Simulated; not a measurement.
An input meant for the cluster Te₂Pd (charge 0, singlet).

```yaml
crystal:
  periodic: [false, false, false]
  atoms:
    - {symbol: Pd, position_ang: [-0.803774, 0.909537, -0.812851]}
    - {symbol: Te, position_ang: [0.306785, 0.387809, 1.442525]}
    - {symbol: Te, position_ang: [0.496989, -1.297346, -0.629674]}
basis:
  gaussian: {orbitals: STO-3G}
hamiltonian: {xc: {name: HF}}
correlation: {active_space: {window: {electrons: 3, orbitals: 2}}}
output: {forces: true}
```

```sh
$ dft run in.yaml --threads 4 --pin off --events-out ev --progress --plain --max-ram 3916MiB
```

Shortened log:

```
Functional definition: HF
915 factors; integrals over basis functions are off by at most 4.6e-4 eV
mean field evaluation 1: about -489352.9196 eV, gradient 2.8e1 eV
mean field evaluation 2: about -489352.9334 eV, gradient 2.8e1 eV
mean field evaluation 4: about -489358.1957 eV, gradient 5.4e0 eV
mean field evaluation 8: about -489358.6411 eV, gradient 2.7e-1 eV
mean field evaluation 16: about -489358.6440 eV, gradient 7.0e-3 eV
mean field evaluation 32: about -489358.6443 eV, gradient 2.1e-3 eV
mean field evaluation 64: about -489348.6534 eV, gradient 2.6e1 eV
mean field evaluation 96: about -489358.4784 eV, gradient 7.9e-1 eV
mean field evaluation 128: about -489357.8524 eV, gradient 6.8e0 eV
mean field evaluation 160: about -489358.6440 eV, gradient 1.8e-2 eV
mean field evaluation 192: about -489358.6288 eV, gradient 6.0e-3 eV
mean field -489358.64428542 eV, -17983.5984782865 hartree, gradient 2.5e-6 eV, S^2 0.000000; 15 other end points of the search recorded, 0 dependent functions left out
reference -489358.64428542 eV, -17983.5984782865 hartree; 75, 75 occupied and 6, 6 virtual orbitals, 915 factors
Error: 3 electrons in 2 orbitals form no window around the highest filled level of the reference
```

Problem. What is wrong with this run?

Solution. The active space doesn't fit the electrons. The run stopped with an error.

The calculation behind this (3 atoms in its input) lasted 28 s of wall time on 4 threads of Arm Neoverse V1. The host was shared, so the time is rough. The program was a development build.
